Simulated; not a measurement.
All-electron atom: the hassium ion Hs7+ in [Xe] 4f14 5d10 5f14 6s1.75 6p6 6d1 7p0.25 (fractional occupations, a model configuration). Calculated with a radial shooting solver on a logarithmic mesh with Libxc functionals: non-relativistic Kohn-Sham, TPSS, spin-unpolarised, spherical densities, point nucleus; meta-GGA in the generalised Kohn-Sham scheme; relativity is left out, which matters for an element this heavy.

Local quantities along the radius. ELF = 1/(1 + alpha^2) is the electron localisation function; alpha = (tau - tau_W)/tau_unif compares the Pauli kinetic energy density with that of the uniform gas; r v_xc is r times the local exchange-correlation potential (hartree bohr, multiplicative part alone); -r V(r) is the screened charge that the Kohn-Sham potential presents (atomic units).

r (bohr)    ELF    alpha    r v_xc  -r V(r)
0.001013  0.999  0.02792   -0.2308    107.4
0.00118   0.999  0.02930   -0.2408    107.3
0.001373  0.999  0.03100   -0.2522    107.1
0.001612  0.999  0.03323   -0.2658    107.0
0.001876  0.999  0.03590   -0.2803    106.8
0.002184  0.998  0.03928   -0.2966    106.5
0.002563  0.998  0.04388   -0.3156    106.2
0.002984  0.998  0.04964   -0.3357    105.9
0.003502  0.997  0.05776   -0.3588    105.5
0.004077  0.995  0.06835   -0.3828    105.1
0.004746  0.993  0.08309   -0.4084    104.6
0.00557   0.989   0.1055   -0.4372    104.0
0.006484  0.982   0.1372   -0.4657    103.4
0.007548  0.967   0.1852   -0.4949    102.7
0.008858  0.935   0.2647   -0.5247    101.8
0.01031   0.871   0.3846   -0.5492    100.9
0.01201   0.755   0.5698   -0.5641    99.78
0.01409   0.580   0.8505   -0.5602    98.47
0.0164    0.426    1.161   -0.5398    97.06
0.01909   0.345    1.378   -0.5415    95.49
0.02241   0.356    1.346   -0.6044    93.68
0.02608   0.448    1.109   -0.6902    91.78
0.03037   0.578   0.8543   -0.7898    89.66
0.03564   0.678   0.6897   -0.8966    87.19
0.04149   0.698   0.6572   -0.9487    84.56
0.0483    0.638   0.7528   -0.9418    81.64
0.05668   0.506   0.9885   -0.9179    78.30
0.06598   0.404    1.214   -0.9364    74.92
0.07743   0.418    1.181    -1.026    71.14
0.09014   0.534   0.9334    -1.148    67.35
0.1049    0.641   0.7487    -1.277    63.36
0.1231    0.636   0.7573    -1.306    58.92
0.1434    0.498    1.004    -1.221    54.50
0.1669    0.367    1.313    -1.209    50.06
0.1958    0.430    1.152    -1.335    45.45
0.228     0.614   0.7922    -1.508    41.13
0.2654    0.711   0.6375    -1.660    36.98
0.3115    0.627   0.7712    -1.476    32.61
0.3626    0.351    1.360    -1.229    28.68
0.4221    0.251    1.728    -1.230    25.12
0.4954    0.504   0.9919    -1.429    21.69
0.5767    0.697   0.6594    -1.637    18.71
0.6714    0.681   0.6845    -1.617    15.97
0.7879    0.530   0.9421    -1.438    13.52
0.9172    0.390    1.252    -1.314    11.75
1.068     0.394    1.241    -1.294    10.48
1.253     0.524   0.9522    -1.277    9.512
1.459     0.606   0.8057    -1.125    8.769
1.712     0.521   0.9593   -0.9730    8.265
1.993     0.247    1.745   -0.6785    7.808
2.32      0.052    4.264   -0.5474    7.603
2.723     0.013    8.724   -0.4821    7.504
3.17      0.010    10.04   -0.4069    7.415
3.69      0.009    10.40   -0.3615    7.364
4.33      0.004    16.17   -0.2765    7.277
5.041     0.001    39.78   -0.1711    7.171
5.868     0.000    150.0  -0.08666    7.087

On this mesh the ELF has minima near r = 0.019, 0.066, 0.17, 0.42, 0.92 bohr, which separate the shells, and maxima near 0.041 (0.70), 0.10 (0.64), 0.27 (0.71), 0.58 (0.70), 1.5 (0.61).

Run time: the calculation behind this took 0.14 s of wall time on one thread of Arm Neoverse V2. The host was shared, so the time is rough.
